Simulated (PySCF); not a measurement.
Cu(IH)(SH), C3H5CuN2S (singlet state).
Cartesian coordinates in Å at the PBE0-D3(BJ)/def2-SVP level; atoms count from 1:
```
atom  x, y, z in Å
Cu1    0.1081    0.0287   -2.1415
C2     0.1088    0.0266   -0.2388
N3    -0.2711    1.0176    0.6004
C4    -0.1407    0.6749    1.9282
C5     0.3454   -0.5941    1.9376
N6     0.4848   -0.9527    0.6147
H7    -0.6110    1.9074    0.2593
H8    -0.3933    1.3453    2.7444
H9     0.5960   -1.2534    2.7634
H10    0.8302   -1.8456    0.2876
S11    0.1379    0.0730   -4.3013
H12   -1.0797   -0.5103   -4.4030
```

The closed-shell ground state was solved at several levels (PySCF, density fitting, gas phase, non-relativistic).

```json
{"level": "CAM-B3LYP/def2-SVPD", "basis functions": "201", "HOMO (eV)": "-6.51", "LUMO (eV)": "0.33", "gap (eV)": "6.84", "dipole (D)": "10.90"}
{"level": "PBE0/pcSseg-1 (pcSseg-2 on Cu)", "basis functions": "207", "HOMO (eV)": "-5.02", "LUMO (eV)": "-0.50", "gap (eV)": "4.52", "dipole (D)": "10.72"}
{"level": "PBE/pcSseg-1 (pcSseg-2 on Cu)", "basis functions": "207", "HOMO (eV)": "-3.88", "LUMO (eV)": "-1.44", "gap (eV)": "2.44", "dipole (D)": "10.09"}
```

Task: What might B3LYP/pcSseg-1 (pcSseg-2 on Cu) (207 basis functions) give for the same quantities?

Result: HOMO -4.76 eV, LUMO -0.70 eV, gap 4.06 eV, dipole 10.56 D.

Task: Over all these levels, which gives the widest orbital gap and which the narrowest?

Result: CAM-B3LYP/def2-SVPD (range-separated hybrid) has the widest, 6.84 eV, and PBE/pcSseg-1 (pcSseg-2 on Cu) (GGA) the narrowest, 2.44 eV. Functional and basis both differ between the two, so the spread mixes both effects.

Task: In the pcSseg-1 (pcSseg-2 on Cu) basis, how does the gap go with the fixed share of exact exchange?

Result: PBE (0 %) 2.44 eV; B3LYP (20 %) 4.06 eV; PBE0 (25 %) 4.52 eV. Each rise in the share widens the gap here.

Task: How far do the dipole and the HOMO energy spread over the levels?

Result: The dipole runs from 10.09 to 10.90 D (mean 10.57 D) and the HOMO from -6.51 to -3.88 eV.

Wall times with 12 atoms in the input: B3LYP/pcSseg-1 Cu:pcSseg-2 NMR shielding, 75 s; PBE0/pcSseg-1 Cu:pcSseg-2 NMR shielding, 2.1 min; PBE/pcSseg-1 Cu:pcSseg-2 NMR shielding, 2.3 min; TDDFT CAM-B3LYP/def2-SVPD, 5.7 min. They ran on one thread of Intel Xeon at 2.5 GHz. Each time covers all that its run computed. The hosts were shared, so the times are rough.
